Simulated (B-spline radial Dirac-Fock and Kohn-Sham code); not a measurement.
**Photoemission from No at 1550 eV, detector at θ = 60°, φ = 180°**

System: neutral nobelium, configuration [Rn] 5f14 7s2. Calculated with a radial atomic solver, using Dirac-Hartree-Slater photoionisation with a Latter tail; cross sections with all multipoles, angular parameters from the dipole term and its interference with E2. Thresholds are orbital energies of the model. For linearly polarised light dσ/dΩ = σ/(4π) [1 + β P₂(cos θ) + (δ + γ cos²θ) sin θ cos φ], with θ from the polarisation vector and φ the angle between the beam and the projection of the electron momentum on the plane normal to the polarisation. The dipole factor is 1 + βP₂ and the non-dipole term is the rest of the bracket. Open shells are filled statistically over j.

Input of the calculation (task.json; shells as n, l, electrons):

```json
{"items": [{
  "Z": 102,
  "q": 0,
  "cfg": [[1, 0, 2], [2, 0, 2], [2, 1, 6], [3, 0, 2], [3, 1, 6], [3, 2, 10], [4, 0, 2], [4, 1, 6], [4, 2, 10], [4, 3, 14], [5, 0, 2], [5, 1, 6], [5, 2, 10], [5, 3, 14], [6, 0, 2], [6, 1, 6], [7, 0, 2]],
  "A": 259,
  "rrms": 5.8989,
  "do": "xps",
  "hv": [57.0, 88.2, 100, 123.0, 150, 175.0, 189.0, 251.0, 254.0, 272.0, 400, 615.0, 628.0, 800, 1253.6, 1280.0, 1410.0, 1550.0, 1780.0, 1880.0, 1960.0, 2210.0, 3290.0, 4190.0, 6000, 6460.0, 7680.0, 12000, 14100.0, 15000]
}]}
```

Command: `python xray2_run.py task.json out`

```
subshell  threshold (eV)  σ (kb)      β      γ       δ  dipole factor  non-dipole term  dσ/dΩ (kb/sr)
   4p3/2          1448.2     115  -0.30  -0.30   0.233          1.037           -0.136           8.24
   4d3/2          1138.6     164   0.03   0.06   0.206          0.996           -0.190           10.5
   4d5/2          1063.1     262   0.52   0.23   0.134          0.935           -0.166           16.0
   4f5/2           653.8     463   0.76  -0.06   0.026          0.906           -0.009           33.0
   4f7/2           632.4     590   0.80  -0.06   0.030          0.900           -0.012           41.7
      5s           482.1    10.6   1.17   0.76   0.007          0.854           -0.171          0.575
   5p1/2           399.7    8.16   0.92   0.82   0.002          0.885           -0.179          0.458
   5p3/2           286.4    38.6   1.04   0.38   0.013          0.870           -0.094           2.39
   5d3/2           164.8    42.8   0.84   0.17   0.006          0.895           -0.041           2.91
   5d5/2           148.1    64.0   1.21   0.12   0.003          0.849           -0.028           4.18
   5f5/2           12.96    44.7   1.04   0.01   0.033          0.870           -0.032           2.98
   5f7/2           10.40    55.2   1.06   0.01   0.036          0.867           -0.034           3.66
      6s           68.39    2.45   1.28   0.73   0.003          0.840           -0.160          0.133
   6p1/2           43.26    1.64   1.13   0.80  -0.017          0.859           -0.158         0.0917
   6p3/2           25.73    5.72   1.14   0.36   0.001          0.857           -0.078          0.355
      7s            5.77   0.179   1.30   0.72   0.003          0.838           -0.158        0.00969
```
